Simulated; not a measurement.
All-electron atom: Cf II in [Rn] 5f10 7s0.75 6f0.25 (fractional occupations, a model configuration). Method: Dirac Kohn-Sham, PBEsol, spin-unpolarised, spherical densities, finite nucleus; open shells fill j = l - 1/2 first; Fermi nuclear charge, rms radius 5.84 fm (estimated from 0.836 A^(1/3) + 0.57 fm); computed with a radial shooting solver on a logarithmic mesh with Libxc functionals.

Unscreened Slater integrals over Kohn-Sham orbitals (cm^-1). Large and small components are both included. Empty in this configuration: 6d3/2.

integral          value
F0(6f5/2,6f5/2)   17135
F2(6f5/2,6f5/2)  9618.8
F4(6f5/2,6f5/2)  6456.2
F0(6f5/2,7s1/2)   21289
G3(6f5/2,7s1/2)  953.00
F0(6f5/2,5f7/2)   21463
F2(6f5/2,5f7/2)  662.17
F4(6f5/2,5f7/2)  121.40
G2(6f5/2,5f7/2)  83.852
G4(6f5/2,5f7/2)  60.542
G6(6f5/2,5f7/2)  45.774
F0(6f5/2,5f5/2)   21467
F2(6f5/2,5f5/2)  615.52
F4(6f5/2,5f5/2)  110.56
G0(6f5/2,5f5/2)  88.118
G2(6f5/2,5f5/2)  80.640
G4(6f5/2,5f5/2)  58.036
F0(6f5/2,6d3/2)   21344
F2(6f5/2,6d3/2)  2726.6
G1(6f5/2,6d3/2)  879.38
G3(6f5/2,6d3/2)  531.88
F0(7s1/2,7s1/2)   56340
F0(7s1/2,5f7/2)   71029
G3(7s1/2,5f7/2)  4575.5
F0(7s1/2,5f5/2)   71278
G3(7s1/2,5f5/2)  4190.8
F0(7s1/2,6d3/2)   61446
G2(7s1/2,6d3/2)   24704
F0(5f7/2,5f7/2)  165510
F2(5f7/2,5f7/2)   80233
F4(5f7/2,5f7/2)   51830
F6(5f7/2,5f7/2)   37869
F0(5f7/2,5f5/2)  168540
F2(5f7/2,5f5/2)   81883
F4(5f7/2,5f5/2)   52960
G2(5f7/2,5f5/2)   81755
G4(5f7/2,5f5/2)   52895
G6(5f7/2,5f5/2)   38674
F0(5f7/2,6d3/2)   89303
F2(5f7/2,6d3/2)   27391
G3(5f7/2,6d3/2)   12247
G5(5f7/2,6d3/2)  9004.3
F0(5f5/2,5f5/2)  171710
F2(5f5/2,5f5/2)   83695
F4(5f5/2,5f5/2)   54218
F0(5f5/2,6d3/2)   89773
F2(5f5/2,6d3/2)   26597
G1(5f5/2,6d3/2)   15739
G3(5f5/2,6d3/2)   11294
F0(6d3/2,6d3/2)   70674
F2(6d3/2,6d3/2)   36217

Time and hardware: the calculation behind this needed 0.25 s (wall time) on one thread (processor not recorded).
